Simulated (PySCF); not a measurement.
Orbital gap (eV) of eight silicon and germanium compounds: PBE beside CAM-B3LYP, computed with PySCF for isolated molecules in the bases named; differences from unrounded values. The eight are the first of their class met in an unordered collection, after screening for sound electronic states; none was chosen by its value. Each molecule has one DFT geometry for both levels.

```
molecule                                                                basis  CAM-B3LYP
------------------------------------------------------------------  ---------  ---------
GeFCl₂Br, SMILES [Ge]([F])([Br])([Cl])[Cl]                          def2-TZVP       9.05
C₂H₆ClNSi₂, SMILES C(#C[SiH2]N)[SiH2]Cl                             def2-TZVP       9.07
H4S4Si, SMILES S[Si](S)(S)S                                         def2-TZVP       9.44
CH5BrClNSi, SMILES C[Si](Br)(Cl)N                                   def2-TZVP      10.56
H10N2Si3, SMILES N[SiH2]N[SiH2][SiH3]                               def2-TZVP       9.42
(methylsilylamino)silylmethane (C₂H₁₁NSi₂), SMILES C[SiH2]N[SiH2]C  def2-TZVP       9.92
CH3F3OSi, SMILES O[SiH2]C(F)(F)F                                    def2-TZVP      11.21
C3H8N2Si, SMILES N[C@@H]1CN=C1[SiH3]                                def2-TZVP       8.51
```

Problem. Estimate the PBE values and say how PBE differs from CAM-B3LYP over the set. (The exact figures need the calculation; the answer reports its results.)

Solution. 
```
molecule                                                             PBE  difference
------------------------------------------------------------------  ----  ----------
GeFCl₂Br, SMILES [Ge]([F])([Br])([Cl])[Cl]                          4.40       -4.64
C₂H₆ClNSi₂, SMILES C(#C[SiH2]N)[SiH2]Cl                             4.31       -4.76
H4S4Si, SMILES S[Si](S)(S)S                                         4.90       -4.54
CH5BrClNSi, SMILES C[Si](Br)(Cl)N                                   5.97       -4.59
H10N2Si3, SMILES N[SiH2]N[SiH2][SiH3]                               4.98       -4.44
(methylsilylamino)silylmethane (C₂H₁₁NSi₂), SMILES C[SiH2]N[SiH2]C  5.48       -4.43
CH3F3OSi, SMILES O[SiH2]C(F)(F)F                                    6.30       -4.91
C3H8N2Si, SMILES N[C@@H]1CN=C1[SiH3]                                3.50       -5.01
```
PBE lies below CAM-B3LYP in 8 and above it in 0 of the eight; the mean signed difference is -4.66 and the largest -5.01 eV.
